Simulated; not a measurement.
Total energies of the cluster BeC₄ (the lowest singlet isomer of a short search) from the program at r2SCAN-D4/def2-TZVP, gas phase (1 Eh = 27.2114 eV = 2625.5 kJ/mol). The reference geometry is relaxed at PBE0-D4/def2-TZVP.

```xyz
5

Be   -0.700    0.574   -0.190
C    -1.089   -0.671    0.987
C     0.917   -0.063   -0.316
C     0.778    0.927   -1.071
C     0.095   -0.766    0.590
```

```csv
state,geometry,energy (Eh)
charge 0 singlet,reference,-166.87485
charge 1 doublet,reference,-166.50675
charge 0 triplet,relaxed at PBE0-D4/def2-TZVP,-166.81577
charge 0 quintet,relaxed at PBE0-D4/def2-TZVP,-166.75460
free Be atom (singlet),–,-14.64790
free C atom (triplet),–,-37.83292
```

**Question.** Work out the vertical ionisation energy to the doublet.

**Answer.** E(charge 1 doublet) − E(charge 0 singlet) = -166.50675 − (-166.87485) = 0.36810 Eh = 10.02 eV. For comparison, −ε of the highest occupied level is 7.09 eV at this level, 2.93 eV less.

**Question.** Which of the charge 0 states is lowest, and how far above it are the others?

**Answer.** The singlet. triplet: -166.81577 − (-166.87485) = 0.05908 Eh = 155.1 kJ/mol; quintet: -166.75460 − (-166.87485) = 0.12025 Eh = 315.7 kJ/mol. The quintet differs in its bonds from the reference.

**Question.** What is the binding energy per atom against free atoms?

**Answer.** Atoms: 1 × (-14.64790) + 4 × (-37.83292) = -165.97958 Eh. Binding: -165.97958 − (-166.87485) = 0.89527 Eh = 24.36 eV, or 4.87 eV for each of 5 atoms (no zero-point energy, no counterpoise term).

At r2SCAN-D4/def2-TZVP the charge 1 doublet is spin-contaminated (final ⟨S²⟩ up to 0.87, 0.75 for a pure state). 

The structure comes from a short search, and lower isomers may exist.

Run times: 4 timed runs behind this (r2SCAN-D4/def2-TZVP single point; inputs of 5 atoms) took 1.7 to 7 s of wall time each, on 4 threads of Arm Neoverse V1. Launch command: `dft run in.yaml --threads 4 --pin off --events-out ev --progress --plain --max-ram 3916MiB`. The hosts were shared with other jobs. The program was a development build.
